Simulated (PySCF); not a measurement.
A geometry optimisation, step by step.

Species: Al(NHMe2)F3, C2H7AlF3N.
Bonds: Al1–N2, Al1–F12, Al1–F13, Al1–F14, N2–C3, N2–C4. Hydrogens: H5 on N2; H6, H7, H8 on C3; H9, H10, H11 on C4.

Method: PBE0-D3(BJ)/def2-SVP geometry optimisation, gas phase (PySCF 2.14.0); density fitting, grid level 1; the optimiser is geomeTRIC in internal coordinates, started from a GFN2-xTB structure with every atom displaced at random (about 0.03 Å). 5 of its 16 geometries are shown. The frame can shift and turn from step to step; on so coarse a grid that alone can change the energy by a few meV, and forces under 0.02 eV/Å are noise.

Step 0: E = -18406.0114 eV, largest atomic force 7.663 eV/Å
```
atom  x, y, z in Å  |  force x, y, z in eV/Å
Al1     0.213    0.218   -1.739   -3.479   3.551   0.040
N2      0.160    0.312    0.257    2.684   0.163  -1.424
C3      0.889   -0.804    0.762    3.989   0.957   1.280
C4     -1.087    0.352    0.777   -7.194  -0.368   2.614
H5      0.629    1.169    0.518    0.518   0.406  -0.070
H6      1.946   -0.747    0.370   -0.806  -0.106   0.038
H7      0.512   -1.730    0.459   -1.155  -1.687  -0.594
H8      1.043   -0.766    1.865   -0.546  -0.105  -0.285
H9     -1.205    0.419    1.938    0.768  -0.152  -1.589
H10    -1.728    1.189    0.399    0.759  -0.276  -0.072
H11    -1.722   -0.572    0.494    1.148   1.070   0.242
F12     1.792    0.308   -2.034    1.930  -0.050  -0.449
F13    -0.758    1.727   -2.063    1.686  -2.367   0.500
F14    -0.704   -1.118   -1.961   -0.302  -1.036  -0.230
```

Step 4: E = -18407.0244 eV, largest atomic force 0.083 eV/Å
```
atom  x, y, z in Å  |  force x, y, z in eV/Å
Al1     0.135    0.269   -1.710   -0.021   0.010  -0.010
N2      0.180    0.325    0.279   -0.046   0.025  -0.001
C3      0.971   -0.807    0.784   -0.036  -0.001  -0.008
C4     -1.196    0.372    0.803    0.079  -0.004  -0.025
H5      0.655    1.196    0.526   -0.002  -0.003   0.022
H6      1.976   -0.755    0.345    0.003   0.005   0.017
H7      0.494   -1.738    0.447    0.004  -0.001  -0.010
H8      1.030   -0.802    1.883    0.014   0.011   0.003
H9     -1.207    0.425    1.903   -0.011  -0.003  -0.005
H10    -1.703    1.245    0.374   -0.004   0.000   0.007
H11    -1.722   -0.534    0.471   -0.004   0.007   0.003
F12     1.768    0.318   -2.066   -0.030  -0.010   0.000
F13    -0.759    1.638   -2.060    0.022  -0.034  -0.002
F14    -0.641   -1.196   -1.934    0.031  -0.001   0.008
```

Step 8: E = -18407.0288 eV, largest atomic force 0.085 eV/Å
```
atom  x, y, z in Å  |  force x, y, z in eV/Å
Al1     0.165    0.178   -1.717    0.007  -0.013   0.024
N2      0.172    0.357    0.269    0.074  -0.038  -0.015
C3      0.957   -0.753    0.831    0.006   0.019   0.009
C4     -1.209    0.408    0.765   -0.070   0.001   0.019
H5      0.639    1.236    0.501   -0.005   0.009  -0.022
H6      1.978   -0.699    0.430    0.001  -0.003  -0.005
H7      0.505   -1.697    0.500    0.002   0.003   0.007
H8      0.981   -0.716    1.932   -0.009  -0.004   0.000
H9     -1.243    0.474    1.864    0.005   0.007   0.000
H10    -1.716    1.272    0.317    0.001   0.000  -0.007
H11    -1.727   -0.504    0.438    0.002   0.000  -0.003
F12     1.798    0.249   -2.061    0.018   0.001  -0.001
F13    -0.768    1.480   -2.185   -0.013   0.022  -0.007
F14    -0.551   -1.330   -1.840   -0.018  -0.005   0.000
```

Step 11: E = -18407.0295 eV, largest atomic force 0.037 eV/Å
```
atom  x, y, z in Å  |  force x, y, z in eV/Å
Al1     0.184    0.094   -1.720   -0.037   0.003   0.000
N2      0.173    0.365    0.253    0.024  -0.022  -0.009
C3      0.955   -0.709    0.887   -0.030   0.019  -0.010
C4     -1.219    0.438    0.721    0.026  -0.008  -0.008
H5      0.635    1.259    0.437   -0.017   0.008   0.012
H6      1.984   -0.666    0.506    0.002  -0.006   0.003
H7      0.516   -1.672    0.594    0.002   0.000   0.000
H8      0.949   -0.619    1.984    0.011   0.004   0.001
H9     -1.272    0.559    1.815   -0.004   0.008  -0.001
H10    -1.716    1.277    0.219   -0.004   0.001   0.001
H11    -1.728   -0.491    0.428   -0.004   0.003   0.008
F12     1.819    0.133   -2.056   -0.011  -0.020   0.001
F13    -0.731    1.389   -2.246    0.018   0.002   0.004
F14    -0.569   -1.401   -1.779    0.024   0.008  -0.003
```

Step 15: E = -18407.0302 eV, largest atomic force under 0.02 eV/Å
```
atom  x, y, z in Å  |  force x, y, z in eV/Å
Al1     0.184    0.048   -1.723    0.004   0.003   0.003
N2      0.175    0.367    0.241   -0.001   0.001  -0.003
C3      0.951   -0.688    0.909    0.002  -0.003   0.000
C4     -1.217    0.459    0.707   -0.005   0.000   0.002
H5      0.634    1.266    0.400    0.002  -0.001   0.002
H6      1.978   -0.667    0.523    0.000  -0.001  -0.002
H7      0.505   -1.658    0.654   -0.001   0.001   0.002
H8      0.953   -0.559    2.003    0.001   0.001  -0.001
H9     -1.271    0.627    1.794    0.001   0.001  -0.001
H10    -1.714    1.278    0.170    0.000  -0.001   0.000
H11    -1.729   -0.480    0.453    0.001   0.000   0.000
F12     1.820    0.025   -2.055    0.002   0.002  -0.001
F13    -0.685    1.365   -2.272   -0.002  -0.001  -0.002
F14    -0.605   -1.428   -1.759   -0.003  -0.002   0.001
```

Q: Summarise the path.

A: The energy falls by 98.30 kJ/mol from step 0 to step 15; nine tenths of that is first reached at step 2. It falls at every step. The largest force goes from 7.663 to under 0.02 eV/Å. Among the bonds Al1–F13 changes most, from 1.823 to 1.670 Å; the atoms move by 0.072 Å rms after alignment.

Q: Follow the three bonds and two angles with the largest change from start to end.

A: 
```tsv
step	E above end (kJ/mol)	largest force (eV/Å)	Al1–F13 (Å)	N2–C4 (Å)	C4–H9 (Å)	F12–Al1–F14 (°)	H6–C3–H8 (°)
0	98.30	7.663	1.823	1.351	1.168	124.8	102.3
1	9.98	1.709	1.699	1.438	1.105	122.6	106.9
2	2.41	0.483	1.658	1.458	1.099	119.6	109.9
3	0.97	0.178	1.671	1.468	1.101	117.9	110.5
4	0.56	0.083	1.672	1.472	1.101	116.7	110.5
5	0.39	0.112	1.672	1.473	1.101	116.1	110.3
6	0.25	0.103	1.670	1.471	1.101	115.6	110.1
7	0.19	0.062	1.669	1.470	1.101	115.7	110.0
8	0.14	0.085	1.669	1.468	1.101	116.2	110.1
9	0.11	0.112	1.669	1.468	1.101	116.6	110.2
10	0.11	0.086	1.670	1.470	1.101	117.0	110.3
11	0.07	0.037	1.671	1.471	1.101	117.0	110.3
12	0.02	0.037	1.671	1.472	1.101	116.7	110.2
13	0.02	0.053	1.670	1.472	1.101	116.6	110.2
14	0.01	0.035	1.670	1.471	1.101	116.5	110.2
15	0.00	under 0.02	1.670	1.470	1.101	116.4	110.2
```

What follows is the cost of the whole optimisation. The run took 3.1 min on an Intel Xeon at 2.70 GHz with one thread (shared host), and the process peaked at 0.58 GiB of memory.
